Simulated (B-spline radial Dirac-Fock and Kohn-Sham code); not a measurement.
**K-line shifts caused by a second vacancy in Es**

System: the free einsteinium atom in the configuration [Rn] 5f11 7s2.

Input of the calculation (task.json; shells as n, l, electrons):

```json
{"items": [{
  "Z": 99,
  "q": 0,
  "cfg": [[1, 0, 2], [2, 0, 2], [2, 1, 6], [3, 0, 2], [3, 1, 6], [3, 2, 10], [4, 0, 2], [4, 1, 6], [4, 2, 10], [4, 3, 14], [5, 0, 2], [5, 1, 6], [5, 2, 10], [5, 3, 11], [6, 0, 2], [6, 1, 6], [7, 0, 2]],
  "A": 252,
  "rrms": 5.8505,
  "do": ["binding", "quiet", "double"]
}]}
```

Run with: `python xray_run.py task.json out`

These are calculated numbers from a B-spline atomic structure program; the model is ΔSCF Dirac-Fock with Breit, self-energy and vacuum polarisation, finite nucleus, configuration average. Each two-hole energy is an average over J within one jj subconfiguration, not an observable level; in light atoms, where LS coupling holds, the j-resolved values are not observed lines, and for a K spectator the Kα1 hypersatellite is nearly forbidden. Correlation energy is missing from these numbers.

Lines without a spectator: Kα2 (K-L2) 112528.3 eV, Kα1 (K-L3) 118009.8 eV, Kβ3 (K-M2) 131826.0 eV, Kβ1 (K-M3) 133123.3 eV. Shifts in eV with one spectator hole (a dash: not computed, or left out as unreliable):

```
spectator hole      Kα2      Kα1      Kβ3      Kβ1
        K (1s)  +1607.5  +1849.4  +2120.0  +2178.7
    L2 (2p1/2)   +237.9   +358.2        –   +591.9
    L3 (2p3/2)   +116.3   +151.0   +334.2        –
    M2 (3p1/2)        –    +63.6   +102.5   +123.8
    M3 (3p3/2)   +20.71        –    +65.1    +70.1
    M4 (3d3/2)    +5.46    +4.03        –        –
    M5 (3d5/2)    -1.08    +5.47        –        –
```
